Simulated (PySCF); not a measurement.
17O chemical shifts

- coordinates at the GFN2-xTB level
- PBE0/pcSseg-1 with gauge-including orbitals
- program: PySCF 2.14.0 with density-fitted response routines
- gas phase, non-relativistic Hamiltonian, a single conformation, averaged over atoms made equivalent by symmetry, fast rotation or ring inversion

Shieldings were converted by a linear fit to measured shifts: 17O: δ = 266.70 − 0.911σ (rms 10.7 ppm, 155 shifts, 12.2 ppm with the 3 outliers that the fit left out vs liquid water, solution or neat liquid). Occasional misses reach two or three times the rms, and more in compound classes unlike the fitted ones.

(1) Give the 17O shifts of `CC(C)(C)S(=O)(=O)O`, `COCCS`, `CC[C@H](F)C(C)(C)C(=O)F`.

(2) Match the shifts 395.6, 205.8, -16.3 ppm to `C=Nc1cc2occc2s1`, `C=C(C)[Si@@](C)(P)O[SiH3]`, `[O-][n+]1ccc(Cl)cc1`.

Results:

(1) 
```tsv
compound	environment	δ (ppm)
[CH3:1][C:2]([CH3:3])([CH3:4])[S:5](=[O:6])(=[O:7])[OH:8]	O6/7: S=O oxygen (×2)	149.6
[CH3:1][C:2]([CH3:3])([CH3:4])[S:5](=[O:6])(=[O:7])[OH:8]	O8: oxygen bonded to S, H	130.7
COCCS	ether oxygen	-17.5
CC[C@H](F)C(C)(C)C(=O)F	carbonyl oxygen	365.7
```

(2) 395.6: [O-][n+]1ccc(Cl)cc1 (oxygen bonded to N); 205.8: C=Nc1cc2occc2s1 (aromatic ring oxygen); -16.3: C=C(C)[Si@@](C)(P)O[SiH3] (oxygen bonded to 2 Si).

Cost: 6 timed runs behind this (PBE0/pcSseg-1 NMR shielding; inputs of 12 to 22 atoms) took 9.1 s to 1.8 min of wall time each (median 50 s), on one thread of Arm Neoverse N1 or Intel Xeon Gold 6455B (where recorded). Some hosts were shared, so the times are rough.
